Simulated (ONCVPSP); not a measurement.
**Plane-wave convergence, ONCV potential for Sr**

Sr, optimised norm-conserving Vanderbilt (ONCV), made with ONCVPSP 4.0.1 (LDA (Perdew-Zunger), scalar-relativistic). Core [Ar] 3d10, reference 4s2 4p6 5s2. Waves: 4s+5s: rc 2.15 bohr, ncon 4, nbas 7, qcut 4.9 1/bohr, 2 projectors; 4p: rc 2.55 bohr, ncon 4, nbas 7, qcut 5.6 1/bohr, 1 projector; d scattering state at 0.37 Ha: rc 2.70 bohr, ncon 5, nbas 9, qcut 4 1/bohr, 1 projector. Local part: polynomial inside 1.50 bohr (lpopt 5, dvloc0 1 Ha). Core correction: polynomial model core, fcfact 0.2.

In the d channel the program set the typed energies aside and used 0.050 Ha.

Question: For each optimised wave give the share of its norm inside rc, the residual kinetic energy above qcut (Ha) and the cutoffs (Ha) for errors of 10, 1, 0.1 and 0.01 mHa per electron.

Answer:

```
         wave  norm inside rc  residual KE  10 mHa  1 mHa  0.1 mHa  0.01 mHa
           4s           0.936      4.3e-05     5.4    8.9     11.3      24.4
           5s           0.051      3.5e-05     2.4    8.0     10.9      18.4
           4p           0.935      2.3e-08     6.2    8.3     10.4      12.1
d projector 1           0.093      2.0e-04     4.1    6.5     10.0      35.4
```

The occupied waves need 8.9 Ha and 11 Ha for 1 and 0.1 mHa.

Time and hardware: the ONCVPSP run behind this took 2.7 s of wall time on one thread (processor not recorded).
